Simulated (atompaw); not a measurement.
# What one change does to a pseudopotential (actinium (Ac), PAW (atompaw))

atompaw 4.2.0.5 input, output lines left out:

```
Ac 89
GGA-PBE scalarrelativistic loggrid 2001 logderivrange -5 5 251
7 7 6 5 0 0
7 0 1.5
7 1 0
6 2 1
5 3 0
0 0 0
c
c
c
c
c
v
v
c
c
c
c
v
v
c
c
c
v
c
v
3
3.00 2.40 2.90 2.55
n
n
y
0.05
n
y
3.6
n
custom rrkj gramschmidtortho sinc
bessel
2.75
3.00
2.90
3.00
3.00
3.00
3.00
3.00
```

All-electron outer shells of the reference configuration (PBE, scalar-relativistic, ld1.x):

```tsv
shell	level (eV)	outermost node (bohr)	outermost maximum (bohr)
5p	-177.91	0.43	0.75
5d	-82.90	0.45	0.86
6s	-43.35	0.84	1.45
6p	-22.87	0.95	1.75
7s	-6.24	1.90	3.67
6d	-4.75	1.17	2.62
7p	-3.08	2.38	4.95
5f	-2.65	0.47	1.27
```

Change: reference 5f0 6s2 6p6 6d1 7s1 7p0.

Cutoffs: the cutoffs (Ry, on a coarse ladder) from which the occupation-weighted sum of valence levels, in a spherical-Bessel basis at the reference potential, stays within 10 and 1 mRy of its value at 400 Ry; they do not see the model core or the augmentation charge, which bear on the density cutoff.

Q: What does the change do?

A: The potential gets neither clearly harder nor softer (10 Ry and 18 Ry → 10 Ry and 18 Ry); neither file shows a bound ghost.

| quantity | base | changed |
| --- | --- | --- |
| cutoff, loose | 10 Ry | 10 Ry |
| cutoff, tight | 18 Ry | 18 Ry |
| bound ghosts | none | none |
| s: phases at 3.01 bohr within 0.05 rad from the reference energy up to (Ry; the scan ends near 5) | 2.2 | 2.1 |
| p: phases at 3.01 bohr within 0.05 rad from the reference energy up to (Ry; the scan ends near 5) | 1.0 | 0.8 |
| d: phases at 3.01 bohr within 0.05 rad from the reference energy up to (Ry; the scan ends near 5) | 3.0 | 2.8 |
| f: phases at 3.01 bohr within 0.05 rad from the reference energy up to (Ry; the scan ends near 5) | -0.0 | -0.3 |
| lowest overlap eigenvalue by channel | s 0.12, p 0.12, d 0.86, f 0.87 | s 0.12, p 0.12, d 0.79, f 0.86 |

 The cutoffs see the waves, projectors and local potential, not the compensation charge or the core.

Cost: of two timed runs behind this, the shorter needed 9 s of wall time and the longer 10 s, on one thread (processor not recorded).
